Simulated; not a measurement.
The numbers below are computed, except where a source is named.
The fermium ion Fm+, 99 electrons, occupied as [Rn] 5f12 7s0.75 6f0.25 (fractional occupations, a model configuration). Code: a radial shooting solver on a logarithmic mesh with Libxc functionals. Model: Dirac Kohn-Sham, PBEsol, spin-unpolarised, spherical densities, point nucleus; open shells fill j = l - 1/2 first.

Spin-orbit splittings of the eigenvalues, e(l+1/2) - e(l-1/2), with zeta = 2 splitting/(2l+1) and mean radii in bohr:

| shell | occ. | splitting (eV) | zeta (eV) | <r> j=l-1/2 | <r> j=l+1/2 |
|---|---|---|---|---|---|
| 2p | 6 | 5853 | 3902 | 0.03949 | 0.05090 |
| 3p | 6 | 1378 | 918.8 | 0.1208 | 0.1412 |
| 3d | 10 | 264.3 | 105.7 | 0.1211 | 0.1270 |
| 4p | 6 | 374.2 | 249.5 | 0.2760 | 0.3149 |
| 4d | 10 | 66.30 | 26.52 | 0.3085 | 0.3196 |
| 4f | 14 | 18.41 | 5.261 | 0.3023 | 0.3076 |
| 5p | 6 | 97.10 | 64.73 | 0.5840 | 0.6660 |
| 5d | 10 | 14.31 | 5.724 | 0.7283 | 0.7564 |
| 5f | 12 | 1.958 | 0.5593 | 1.099 | 1.144 |
| 6p | 6 | 14.69 | 9.794 | 1.401 | 1.687 |
| 6d | 0 | 0.6645 | 0.2658 | 2.801 | 3.002 |
| 6f | 0.25 | 0.001747 | 0.0004992 | 11.62 | 11.65 |
| 7p | 0 | 1.228 | 0.8184 | 4.282 | 5.078 |

The calculation behind this took 0.31 s on one thread (processor not recorded).
